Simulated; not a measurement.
Someone proposes this structure and relaxes it. [GeHO]+ (intended: SMILES [OH+]=[Ge]), every atom displaced at random, sigma 0.40 A.

```xyz
3

O     -0.1868    -0.4292     0.5492
Ge     0.8593     0.3746    -0.1319
H     -0.6725     0.0546    -0.4174
```
Charge +1, spin multiplicity 1.

Level of theory: frozen-core CCSD(T)/def2-TZVP, restricted.

After 11 energy evaluations the energy has fallen by 3.65 eV and the intended bonds are there. Against the start: No longer counted as bonds: Ge2–H3 (1.59 → 2.63 Å). Newly counted as bonds: O1–H3 (1.19 → 0.97 Å). The end point (C∞v): minimum.

Final geometry:
```xyz
3

O     -0.2227    -0.0643    -0.0149
Ge     1.3741     0.3921     0.0988
H     -1.1515    -0.3278    -0.0841
```

Bonds are judged by distance (1.2 times the sum of covalent radii, 1.32 for bridging hydrogen, 1.5 where pieces are held stiffly; atoms across a flat four-ring of two O, N, S or halogen bridges, and doubly bridged s-block atoms, are not joined).
